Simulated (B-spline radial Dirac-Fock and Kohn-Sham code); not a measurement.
**X-ray scattering factor of Lr²⁺**

System: the Lr²⁺ ion, [Rn] 5f14 7s1.

Input file task.json (cfg lists n, l and occupation; rrms is the nuclear radius in fm):

```json
{"items": [{
  "Z": 103,
  "q": 2,
  "cfg": [[1, 0, 2], [2, 0, 2], [2, 1, 6], [3, 0, 2], [3, 1, 6], [3, 2, 10], [4, 0, 2], [4, 1, 6], [4, 2, 10], [4, 3, 14], [5, 0, 2], [5, 1, 6], [5, 2, 10], [5, 3, 14], [6, 0, 2], [6, 1, 6], [7, 0, 1]],
  "A": 266,
  "rrms": 5.9465,
  "do": ["scatter"],
  "s": [0.0, 0.05, 0.1, 0.15, 0.2, 0.25, 0.3, 0.35, 0.4, 0.45, 0.5, 0.6, 0.7, 0.8, 0.9, 1.0, 1.1, 1.2, 1.4, 1.6, 1.8, 2.0, 2.5, 3.0, 3.5, 4.0, 5.0, 6.0],
  "pz": [0, 0.1, 0.14, 0.18, 0.25, 0.34, 0.46, 0.62, 0.84, 1.1, 1.5, 2.1, 2.8, 3.8, 5.2, 7.0, 9.5, 13.0, 17.0, 24.0, 32.0],
  "hv_scatter": [1000, 2000, 5000, 17479.3, 20000, 30000, 100000, 200000]
}]}
```

Command: `python xray_run.py task.json out`

Method: Dirac-Fock densities. Computed with a radial B-spline solver. f₀ is the Fourier transform of the spherical electron density, S the Waller-Hartree incoherent function, and s = sin θ/λ. The electron scattering factor follows from the Mott-Bethe formula f_e = 0.023934 Å⁻¹·(Z − f₀)/s².

```
s (Å⁻¹)       f₀       S  f_e (Å)
      0  101.000   0.000        –
   0.05   99.972   1.214   28.993
    0.1   97.168   4.058   13.958
   0.15   93.197   7.360   10.427
    0.2   88.614  10.578    8.608
   0.25   83.796  13.540    7.354
    0.3   78.996  16.264    6.383
   0.35   74.393  18.847    5.589
    0.4   70.098  21.339    4.922
   0.45   66.161  23.737    4.354
    0.5   62.591  26.029    3.869
    0.6   56.451  30.313    3.095
    0.7   51.410  34.279    2.520
    0.8   47.205  37.954    2.087
    0.9   43.638  41.340    1.754
      1   40.561  44.474    1.494
    1.1   37.859  47.403    1.288
    1.2   35.444  50.141    1.123
    1.4   31.212  54.983    0.877
    1.6   27.532  58.928    0.706
    1.8   24.298  62.136    0.581
      2   21.518  64.869    0.488
    2.5   16.596  70.673    0.331
      3   13.898  75.604    0.237
    3.5   12.188  79.665    0.177
      4   10.717  82.836    0.138
      5    8.056  87.243    0.091
      6    6.226  90.230    0.064
```

f₀ starts at the number of electrons, 101, and has fallen to half at s ≈ 0.72 Å⁻¹. The sum of ⟨r²⟩ over the electrons is 57.29 bohr². For an ion f_e diverges as s goes to zero, because of the net charge.
